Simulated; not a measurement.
Relaxation of [Al(OSiH3)2]+ (ligands placed rigidly round Al1: linear). Method: B3LYP (VWN5)/def2-TZVP, restricted.

Input:
```yaml
crystal:
  periodic: [false, false, false]
  atoms:
    - { symbol: Al, position_ang: [0.0034, -0.023, -0.001] }
    - { symbol: O, position_ang: [0.0034, -0.023, 1.6115] }
    - { symbol: Si, position_ang: [-0.0018, 0.0124, 3.3658] }
    - { symbol: H, position_ang: [0.9078, -1.0879, 3.6678] }
    - { symbol: H, position_ang: [-1.4175, -0.2157, 3.627] }
    - { symbol: H, position_ang: [0.499, 1.3585, 3.6222] }
    - { symbol: O, position_ang: [0.0034, -0.023, -1.6108] }
    - { symbol: Si, position_ang: [0.0017, -0.0033, -3.3631] }
    - { symbol: H, position_ang: [-1.1736, -0.8292, -3.6383] }
    - { symbol: H, position_ang: [1.302, -0.5975, -3.6699] }
    - { symbol: H, position_ang: [-0.128, 1.4316, -3.6111] }
basis:
  gaussian: { orbitals: def2-TZVP }
hamiltonian:
  xc: b3lyp5
total_charge: 1
magnetization:
  spin_polarized: false
relax:
  f_tol: 0.004
  max_steps: 150
  escape_saddle: false
```

Output:

```
[...]
[...]
integrals: 0.14 GiB planned
1347 factors; their error is unknown
mean field: 1.23 GiB planned
mean field evaluation 1: about -26514.8703 eV, gradient 1.2e2 eV
mean field evaluation 2: about -26414.4026 eV, gradient 2.3e2 eV
mean field evaluation 4: about -26538.7898 eV, gradient 3.9e0 eV
mean field evaluation 8: about -26538.8117 eV, gradient 1.3e-1 eV
mean field evaluation 16: about -26538.8795 eV, gradient 3.7e-5 eV
mean field -26538.87953607 eV, -975.2858342520 hartree, gradient 3.7e-5 eV, S^2 0.000000; 0 other end points of the search recorded, 0 dependent functions left out
the calculation of the forces begins
reference -26538.87988002 eV, -975.2858468918 hartree; 31, 31 occupied and 178, 178 virtual orbitals, 1347 factors
relax step   1: F+E_penalty+E_count = -26538.87953607 eV  Δ(F+E_penalty+E_count) = +0.000e0 eV  max|allowed force component| = 1.884e0 eV/Å  Δτ_max = 0.0000 Å  (27 SCF iters, accepted)
these checks for a lower state are left out or cut short: starts, cluster_reference, orbital_swaps, neighbouring_geometries, increment
integrals: 0.14 GiB planned
1347 factors; their error is unknown
mean field: 1.23 GiB planned
mean field -26539.03513958 eV, -975.2915525753 hartree, gradient 1.2e-5 eV, S^2 0.000000; 0 other end points of the search recorded, 0 dependent functions left out
the calculation of the forces begins
reference -26539.03548549 eV, -975.2915652874 hartree; 31, 31 occupied and 178, 178 virtual orbitals, 1347 factors
relax step   2: F+E_penalty+E_count = -26539.03513958 eV  Δ(F+E_penalty+E_count) = -1.556e-1 eV  max|allowed force component| = 8.371e-1 eV/Å  Δτ_max = 0.1268 Å  (29 SCF iters, accepted)
these checks for a lower state are left out or cut short: starts, cluster_reference, orbital_swaps, neighbouring_geometries, increment
integrals: 0.14 GiB planned
1347 factors; their error is unknown
mean field: 1.23 GiB planned
mean field -26539.06658936 eV, -975.2927083334 hartree, gradient 1.2e-5 eV, S^2 0.000000; 0 other end points of the search recorded, 0 dependent functions left out
the calculation of the forces begins
reference -26539.06693345 eV, -975.2927209786 hartree; 31, 31 occupied and 178, 178 virtual orbitals, 1347 factors
relax step   3: F+E_penalty+E_count = -26539.06658936 eV  Δ(F+E_penalty+E_count) = -3.145e-2 eV  max|allowed force component| = 6.530e-2 eV/Å  Δτ_max = 0.0411 Å  (29 SCF iters, accepted)
these checks for a lower state are left out or cut short: starts, cluster_reference, orbital_swaps, neighbouring_geometries, increment
integrals: 0.14 GiB planned
1347 factors; their error is unknown
mean field: 1.23 GiB planned
mean field evaluation 32: about -26538.9987 eV, gradient 1.9e-1 eV
mean field -26539.06672861 eV, -975.2927134509 hartree, gradient 8.1e-6 eV, S^2 0.000000; 0 other end points of the search recorded, 0 dependent functions left out
the calculation of the forces begins
reference -26539.06707258 eV, -975.2927260914 hartree; 31, 31 occupied and 178, 178 virtual orbitals, 1347 factors
relax step   4: F+E_penalty+E_count = -26539.06672861 eV  Δ(F+E_penalty+E_count) = -1.393e-4 eV  max|allowed force component| = 1.486e-2 eV/Å  Δτ_max = 0.0024 Å  (24 SCF iters, accepted)
these checks for a lower state are left out or cut short: starts, cluster_reference, orbital_swaps, neighbouring_geometries, increment
integrals: 0.14 GiB planned
1347 factors; their error is unknown
mean field: 1.23 GiB planned
mean field -26539.06681498 eV, -975.2927166248 hartree, gradient 1.1e-5 eV, S^2 0.000000; 0 other end points of the search recorded, 0 dependent functions left out
the calculation of the forces begins
reference -26539.06715891 eV, -975.2927292642 hartree; 31, 31 occupied and 178, 178 virtual orbitals, 1347 factors
relax step   5: F+E_penalty+E_count = -26539.06681498 eV  Δ(F+E_penalty+E_count) = -8.637e-5 eV  max|allowed force component| = 1.045e-3 eV/Å  Δτ_max = 0.0112 Å  (30 SCF iters, accepted)
these checks for a lower state are left out or cut short: starts, cluster_reference, orbital_swaps, neighbouring_geometries, increment
integrals: 0.14 GiB planned
1347 factors; their error is unknown
mean field: 1.23 GiB planned
mean field -26539.06684929 eV, -975.2927178856 hartree, gradient 1.1e-5 eV, S^2 0.000000; 0 other end points of the search recorded, 0 dependent functions left out
the calculation of the forces begins
reference -26539.06719320 eV, -975.2927305243 hartree; 31, 31 occupied and 178, 178 virtual orbitals, 1347 factors
relax step   6: F+E_penalty+E_count = -26539.06684929 eV  Δ(F+E_penalty+E_count) = -3.431e-5 eV  max|allowed force component| = 4.940e-3 eV/Å  Δτ_max = 0.0124 Å  (29 SCF iters, accepted)
these checks for a lower state are left out or cut short: starts, cluster_reference, orbital_swaps, neighbouring_geometries, increment
integrals: 0.14 GiB planned
1347 factors; their error is unknown
mean field: 1.23 GiB planned
mean field -26539.06685283 eV, -975.2927180159 hartree, gradient 1.0e-5 eV, S^2 0.000000; 0 other end points of the search recorded, 0 dependent functions left out
the calculation of the forces begins
reference -26539.06719673 eV, -975.2927306542 hartree; 31, 31 occupied and 178, 178 virtual orbitals, 1347 factors
relax step   7: F+E_penalty+E_count = -26539.06685283 eV  Δ(F+E_penalty+E_count) = -3.545e-6 eV  max|allowed force component| = 4.212e-3 eV/Å  Δτ_max = 0.0025 Å  (24 SCF iters, accepted)
these checks for a lower state are left out or cut short: starts, cluster_reference, orbital_swaps, neighbouring_geometries, increment
integrals: 0.14 GiB planned
1347 factors; their error is unknown
mean field: 1.23 GiB planned
mean field evaluation 64: about -26539.0669 eV, gradient 1.1e-5 eV
mean field -26539.06685157 eV, -975.2927179696 hartree, gradient 1.1e-5 eV, S^2 0.000000; 0 other end points of the search recorded, 0 dependent functions left out
the calculation of the forces begins
reference -26539.06719545 eV, -975.2927306071 hartree; 31, 31 occupied and 178, 178 virtual orbitals, 1347 factors
relax step   8: F+E_penalty+E_count = -26539.06685157 eV  Δ(F+E_penalty+E_count) = +1.261e-6 eV  max|allowed force component| = 9.825e-3 eV/Å  Δτ_max = 0.0069 Å  (30 SCF iters, rejected (line search))
these checks for a lower state are left out or cut short: starts, cluster_reference, orbital_swaps, neighbouring_geometries, increment
integrals: 0.14 GiB planned
1347 factors; their error is unknown
mean field: 1.23 GiB planned
mean field -26539.06685772 eV, -975.2927181955 hartree, gradient 1.6e-5 eV, S^2 0.000000; 0 other end points of the search recorded, 0 dependent functions left out
the calculation of the forces begins
reference -26539.06720161 eV, -975.2927308334 hartree; 31, 31 occupied and 178, 178 virtual orbitals, 1347 factors
relax step   9: F+E_penalty+E_count = -26539.06685772 eV  Δ(F+E_penalty+E_count) = -4.887e-6 eV  max|allowed force component| = 1.691e-3 eV/Å  Δτ_max = 0.0033 Å  (23 SCF iters, accepted)
integrals: 0.14 GiB planned
1347 factors; their error is unknown
mean field: 1.23 GiB planned
mean field -26539.06685772 eV, -975.2927181955 hartree, gradient 1.7e-5 eV, S^2 0.000000; 1 other end points of the search recorded, 0 dependent functions left out
the calculation of the forces begins
reference -26539.06720161 eV, -975.2927308334 hartree; 31, 31 occupied and 178, 178 virtual orbitals, 1347 factors
Total energy: -26539.06720161 eV, -975.2927308334 hartree
Atom 0 at     0.000542     0.000147    -0.000069 Å, force     0.000287    -0.000321     0.001691 eV/Å
Atom 1 at    -0.000117     0.004048     1.610624 Å, force    -0.000787     0.001269     0.000147 eV/Å
Atom 2 at    -0.001422     0.006886     3.314267 Å, force     0.000811    -0.001143     0.000787 eV/Å
Atom 3 at     0.897297    -1.086065     3.719252 Å, force    -0.000487    -0.000001     0.001128 eV/Å
Atom 4 at    -1.398123    -0.224083     3.716935 Å, force     0.000070    -0.000511    -0.000408 eV/Å
Atom 5 at     0.495800     1.332557     3.716253 Å, force     0.000291     0.000291    -0.001268 eV/Å
Atom 6 at     0.001383    -0.004110    -1.610715 Å, force    -0.000442     0.000707    -0.001545 eV/Å
Atom 7 at     0.001168    -0.006899    -3.314387 Å, force    -0.000002    -0.000050     0.001187 eV/Å
Atom 8 at    -1.154935    -0.824491    -3.715890 Å, force     0.000298    -0.000127    -0.000523 eV/Å
Atom 9 at     1.286700    -0.600150    -3.716472 Å, force    -0.000216     0.000012    -0.000711 eV/Å
Atom 10 at    -0.128493     1.402059    -3.719698 Å, force     0.000177    -0.000126    -0.000483 eV/Å
Dipole moment:    -0.000083     0.000286    -0.000306 e Å
```

Vibrations at the relaxed geometry, end of the output:

```
Atom 3 at     0.897297    -1.086064     3.719252 Å, force    -0.000486    -0.000001     0.001126 eV/Å
Atom 4 at    -1.398123    -0.224083     3.716935 Å, force     0.000070    -0.000509    -0.000410 eV/Å
Atom 5 at     0.495800     1.332557     3.716253 Å, force     0.000290     0.000290    -0.001269 eV/Å
Atom 6 at     0.001383    -0.004110    -1.610715 Å, force    -0.000442     0.000707    -0.001540 eV/Å
Atom 7 at     0.001168    -0.006899    -3.314387 Å, force    -0.000000    -0.000050     0.001191 eV/Å
Atom 8 at    -1.154935    -0.824491    -3.715890 Å, force     0.000299    -0.000128    -0.000524 eV/Å
Atom 9 at     1.286700    -0.600150    -3.716472 Å, force    -0.000217     0.000011    -0.000713 eV/Å
Atom 10 at    -0.128493     1.402059    -3.719698 Å, force     0.000177    -0.000125    -0.000484 eV/Å
Dipole moment:    -0.000083     0.000286    -0.000306 e Å
Vibrations: 6.00 49.41 49.47 105.56 105.60 215.13 215.13 356.77 609.43 712.82 713.01 713.57 713.73 954.85 957.11 957.23 957.73 957.86 971.87 1094.95 1298.20 2273.64 2274.29 2296.46 2296.47 2296.68 2296.70 cm⁻¹, zero-point energy 1.639671 eV
```

Outcome: the intended bonds are there, in a shape that is linear; very flat minimum (lowest mode only about 6 cm⁻¹, too soft to be given precisely; its symmetry is not resolved). Bonds are judged by distance (1.2 times the sum of covalent radii, 1.32 for bridging hydrogen, 1.5 where pieces are held stiffly; atoms across a flat four-ring of two O, N, S or halogen bridges, and doubly bridged s-block atoms, are not joined).
